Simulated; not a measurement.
Eu III, configuration [Xe] 4f7 (the NIST ground configuration).

All-electron calculation, scalar-relativistic Kohn-Sham, LDA (Slater exchange, Perdew-Wang correlation), spin-polarised, spherical densities, point nucleus; open shells are filled with parallel spins first (spin-orbit coupling, left out, can overturn this in heavy ions). Program: a radial shooting solver on a logarithmic mesh with Libxc functionals.

Energy parts (eV):
| part | energy |
|---|---|
| total | -294871.55 |
| kinetic | 315853.65 |
| electron-nucleus | -718177.83 |
| Hartree | 113838.16 |
| exchange-correlation | -6385.53 |

Orbitals (lengths in bohr, moments of r in powers of bohr; r(max) is where P^2 peaks):
\begin{tabular}{lrrr}
orbital & occ. & eigenvalue (eV) & r(max) \\ \hline
1s down & 1 & -48337.64 & 0.01421 \\
1s up & 1 & -48337.64 & 0.01421 \\
2s up & 1 & -7949.068 & 0.08062 \\
2s down & 1 & -7948.983 & 0.08062 \\
2p up & 3 & -7086.748 & 0.06514 \\
2p down & 3 & -7086.688 & 0.06514 \\
3s up & 1 & -1759.262 & 0.2291 \\
3s down & 1 & -1756.877 & 0.2290 \\
3p up & 3 & -1490.900 & 0.2247 \\
3p down & 3 & -1488.536 & 0.2245 \\
3d up & 5 & -1131.111 & 0.1837 \\
3d down & 5 & -1129.262 & 0.1836 \\
4s up & 1 & -361.0719 & 0.5276 \\
4s down & 1 & -355.5758 & 0.5273 \\
4p up & 3 & -272.7722 & 0.5507 \\
4p down & 3 & -267.3094 & 0.5504 \\
4d up & 5 & -149.7473 & 0.5734 \\
4d down & 5 & -144.3656 & 0.5731 \\
5s up & 1 & -59.4944 & 1.228 \\
5s down & 1 & -56.5028 & 1.240 \\
5p up & 3 & -38.2551 & 1.394 \\
5p down & 3 & -35.9885 & 1.418 \\
4f up & 7 & -17.8609 & 0.5920 \\
5d up & 0 & -14.1198 & 1.978 \\
6s up & 0 & -14.1107 & 3.105 \\
6s down & 0 & -13.6392 & 3.172 \\
4f down & 0 & -13.2732 & 0.5958 \\
5d down & 0 & -13.1649 & 2.066 \\
\end{tabular}

The highest occupied level is 4f up at -17.861 eV. Summed over all electrons, <r^2> = 39.88 bohr^2, which gives a Langevin (diamagnetic) susceptibility term of -31.6 x 10^-6 cm^3/mol. For comparison, the ionisation energy in NIST's Atomic Spectra Database is 24.84 eV (semi-empirical). In exact Kohn-Sham theory the highest level is minus the ionisation energy, but local and semilocal functionals leave it too shallow, through self-interaction and a potential that decays too fast; potentials with the right tail come closer. The density falls to 0.001 e/bohr^3 at r = 3.48 bohr.

The calculation behind this took 0.4 s of wall time on one thread (processor not recorded).
